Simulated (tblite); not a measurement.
C7H7FN (doublet state).
SMILES: `C[C@@H]1C[CH]C(C#N)=C1F`

Level: GFN2-xTB in tblite, geometry and Hessian alike; calculated harmonic values, unscaled, isolated species. The method is semi-empirical: single wavenumbers can be off by several per cent or more. Open shells enter through the occupations alone, without spin polarisation, and single modes of such species can be off by tens of per cent.

Harmonic wavenumbers (cm⁻¹): 62.9, 124.2, 138.4, 191.4, 224.7, 286.1, 348.8, 382.6, 463.5, 499.1, 570.0, 593.4, 626.4, 634.7, 755.0, 872.1, 922.4, 978.1, 1033.6, 1042.3, 1098.0, 1117.8, 1152.7, 1176.6, 1211.7, 1260.2, 1286.9, 1292.6, 1400.7, 1408.2, 1452.3, 1492.3, 1495.8, 1528.5, 2387.8, 2900.4, 2924.5, 2956.8, 3037.8, 3039.4, 3044.5, 3162.8.

A = 2887, B = 1287, C = 956.3 MHz; mass 124.056 u (most abundant isotopes); point group C1, symmetry number 1; spin multiplicity 2.

Task: What is the zero-point energy?

Result: ½Σν̃ = 26289 cm⁻¹ = 75.16 kcal/mol.

Task: Give the ideal-gas entropy at 298.15 K and 1 bar in the rigid-rotor, harmonic-oscillator model (classical rotation).

Result: Translation 40.39, rotation 28.89, vibration 22.46, spin (R ln 2) 1.38: S = 93.1 cal/(mol K).

Task: And Cp and H(298.15 K) − H(0)?

Result: Cp = 33.88 cal/(mol K), of which vibrations give 25.93 (their classical limit is 42 R = 83.5); H(298.15 K) − H(0) = 6.12 kcal/mol without the zero-point energy, 3.75 from vibrations.

Task: What must be added to the electronic energy to get the Gibbs energy at 298.15 K and 1 bar?

Result: ZPE + [H(298.15 K) − H(0)] − T·S = 75.16 + 6.12 − 27.76 = 53.52 kcal/mol.

Task: How do the functions run with temperature in this model?

Result: 
```csv
T (K),S (cal/(mol K)),Cp (cal/(mol K)),H − H(0) (kcal/mol),G − H(0) (kcal/mol),ln q(vib)
150,74.9,20.8,2.07,-9.16,1.92
250,87.5,29.6,4.59,-17.30,3.96
400,104.3,42.4,10.01,-31.71,7.16
600,124.1,55.4,19.87,-54.59,11.43
900,149.1,67.6,38.47,-95.70,17.53
```

q(vib) and H(0) count from the zero-point level.

Task: Which modes carry the vibrational entropy at 298.15 K?

Result: 62.9 cm⁻¹: 4.36; 124.2 cm⁻¹: 3.03; 138.4 cm⁻¹: 2.83; 191.4 cm⁻¹: 2.21; 224.7 cm⁻¹: 1.92; 286.1 cm⁻¹: 1.50 cal/(mol K); the other 36 give 6.61 together.

Hindered rotation and anharmonicity are outside this model. The structure is chiral; the term R ln 2 for an equal mix with its mirror image is left out.

Time: 0.45 s of wall time. Hardware: an Arm Neoverse V2 with one thread, on a shared host. The figure is for the frequency step alone.
